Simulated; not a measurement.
One change: `[CH3][Nb]([OH])([OH])=[S]` becomes `[OH][Nb]([OH])([OH])=[S]`.

PBE0-D4/def2-TZVP geometries, multiplicity 1. Each molecule was computed in one conformer, which needn't be the lowest.

Elements past krypton have def2 core potentials.

```json
{"property": "LUMO energy (ωB97M-V/def2-TZVPP) / eV", "`[CH3][Nb]([OH])([OH])=[S]`": "0.41"}
{"property": "HOMO–LUMO gap (PBE0/def2-TZVPP) / eV", "`[CH3][Nb]([OH])([OH])=[S]`": "5.88"}
{"property": "ideal-gas entropy at 298 K and 1 bar (rigid rotor, harmonic PBE0-D4/def2-TZVP) / J/(mol·K)", "`[CH3][Nb]([OH])([OH])=[S]`": "377"}
{"property": "HOMO energy (ωB97M-V/def2-TZVPP) / eV", "`[CH3][Nb]([OH])([OH])=[S]`": "-9.71"}
{"property": "LUMO energy (PBE/def2-TZVPP) / eV", "`[CH3][Nb]([OH])([OH])=[S]`": "-2.53"}
{"property": "HOMO energy (PBE/def2-TZVPP) / eV", "`[CH3][Nb]([OH])([OH])=[S]`": "-6.42"}
```

Give the same properties after the change, and the shifts. (An estimate is asked.)

Computed: 
| property | `[OH][Nb]([OH])([OH])=[S]` | shift |
| --- | --- | --- |
| LUMO energy (ωB97M-V/def2-TZVPP) / eV | 0.45 | 0.04 |
| HOMO–LUMO gap (PBE0/def2-TZVPP) / eV | 6.15 | 0.27 |
| ideal-gas entropy at 298 K and 1 bar (rigid rotor, harmonic PBE0-D4/def2-TZVP) / J/(mol·K) | 357 | -20 |
| HOMO energy (ωB97M-V/def2-TZVPP) / eV | -9.88 | -0.17 |
| LUMO energy (PBE/def2-TZVPP) / eV | -2.38 | 0.15 |
| HOMO energy (PBE/def2-TZVPP) / eV | -6.58 | -0.16 |

With PBE0 the HOMO falls by 0.19 eV and the LUMO rises by 0.08 eV, so the gap widens by about 0.27 eV. PBE moves the HOMO by -0.16 eV and ωB97M-V by -0.17 eV. The zero-point energy changes by -58.2 kJ/mol with -6 modes.

Wall times of runs on species here (8 to 10 atoms): PBE0-D4/def2-TZVPP single point (2 runs), 1.7 to 2.1 s each; B97M-V/def2-TZVPP single point (2 runs), 4 to 5.5 s each; wB97M-V/def2-TZVPP single point (2 runs), 5.5 to 7 s each; PBE0-D4/def2-TZVP relaxation (2 runs), 11 to 13 s each; PBE0-D4/def2-TZVP vibrational analysis (2 runs), 63 to 92 s each. They ran on 4 threads of Intel Xeon 6975P-C. The hosts were shared, so the times are rough. The program was a development build.
